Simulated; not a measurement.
Values are calculated unless marked as measured or tabulated.
Po2+, configuration [Hg] 6p2.

Level of theory: scalar-relativistic Kohn-Sham, LDA (Slater exchange, Perdew-Wang correlation), spin-unpolarised, spherical densities, finite nucleus; Fermi nuclear charge, rms radius 5.5628 fm (a radial shooting solver on a logarithmic mesh with Libxc functionals).

Energy parts (hartree):
| part | energy |
|---|---|
| total | -22172.7780 |
| kinetic | 25212.9311 |
| electron-nucleus | -55426.5725 |
| Hartree | 8431.3721 |
| exchange-correlation | -390.5087 |

Orbitals (lengths in bohr, moments of r in powers of bohr):
orbital,occ.,eigenvalue (hartree),<r^2>,<r>,<1/r>
1s,2,-3423.464,0.0003360,0.01555,105.1
2s,2,-618.5491,0.005081,0.06543,24.71
2p,6,-528.1876,0.004361,0.05969,21.53
3s,2,-150.6305,0.03263,0.1689,9.153
3p,6,-124.8925,0.03398,0.1712,8.237
3d,10,-99.33214,0.02816,0.1552,7.717
4s,2,-35.52216,0.1548,0.3704,3.957
4p,6,-27.08420,0.1778,0.3957,3.545
4d,10,-17.54079,0.1981,0.4145,3.192
4f,14,-7.05665,0.2190,0.4290,2.815
5s,2,-6.99772,0.7321,0.8086,1.697
5p,6,-4.58316,0.9530,0.9199,1.458
5d,10,-1.89791,1.572,1.169,1.123
6s,2,-1.26162,4.340,1.969,0.6533
6p,2,-0.78945,6.849,2.469,0.5121

The highest occupied level is 6p at -21.482 eV. For comparison, the ionisation energy in NIST's Atomic Spectra Database is 27 eV (semi-empirical). In exact Kohn-Sham theory the highest level is minus the ionisation energy, but local and semilocal functionals leave it too shallow, through self-interaction and a potential that decays too fast; potentials with the right tail come closer. The density falls to 0.001 e/bohr^3 at r = 4.01 bohr.

Beside tabulated values, note that spin-unpolarised runs miss the spin-polarisation part of the exchange energy of open shells, and scalar-relativistic runs lack spin-orbit coupling.

Run time: the calculation behind this took 0.17 s of wall time on one thread (processor not recorded).
